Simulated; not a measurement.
Species: Bh3+. Configuration: [Rn] 5f14 6d4.

Calculated with a radial shooting solver on a logarithmic mesh with Libxc functionals: scalar-relativistic Kohn-Sham, LDA (Slater exchange, Perdew-Wang correlation), spin-unpolarised, spherical densities, finite nucleus; Fermi nuclear charge, rms radius 5.97 fm (estimated from 0.836 A^(1/3) + 0.57 fm).

Energy parts (eV):
total: -1128135.29
kinetic: 1438182.73
electron-nucleus: -2955027.58
Hartree: 405171.89
exchange-correlation: -16462.32

Orbitals (lengths in bohr, moments of r in powers of bohr; r(90%) holds 90 % of the orbital's charge):
orbital,occ.,eigenvalue (eV),r(90%),<1/r>,<r^2>
1s,2,-169771.7,0.0202,166.7,0.0001651
2s,2,-33822.31,0.0707,39.38,0.002415
2p,6,-26234.79,0.0725,29.46,0.002398
3s,2,-8962.443,0.172,14.20,0.01561
3p,6,-6922.905,0.187,11.50,0.01809
3d,10,-5557.596,0.177,10.43,0.01533
4s,2,-2506.820,0.356,6.227,0.07005
4p,6,-1845.272,0.397,5.188,0.08642
4d,10,-1325.439,0.419,4.660,0.09316
4f,14,-823.9199,0.415,4.312,0.08551
5s,2,-637.0322,0.698,2.932,0.2754
5p,6,-419.3253,0.807,2.437,0.3639
5d,10,-234.4944,0.938,2.065,0.4775
5f,14,-65.2609,1.27,1.578,0.8097
6s,2,-126.7238,1.48,1.284,1.230
6p,6,-72.6087,1.89,0.9881,1.949
6d,4,-31.2167,2.82,0.6672,4.105

The highest occupied level is 6d at -31.217 eV. The electron density at the nucleus is 2.554e+07 e/bohr^3 (large components only). Summed over all electrons, <r^2> = 52.52 bohr^2, which gives a Langevin (diamagnetic) susceptibility term of -41.6 x 10^-6 cm^3/mol.

The calculation behind this took 0.39 s of wall time on one thread (processor not recorded).
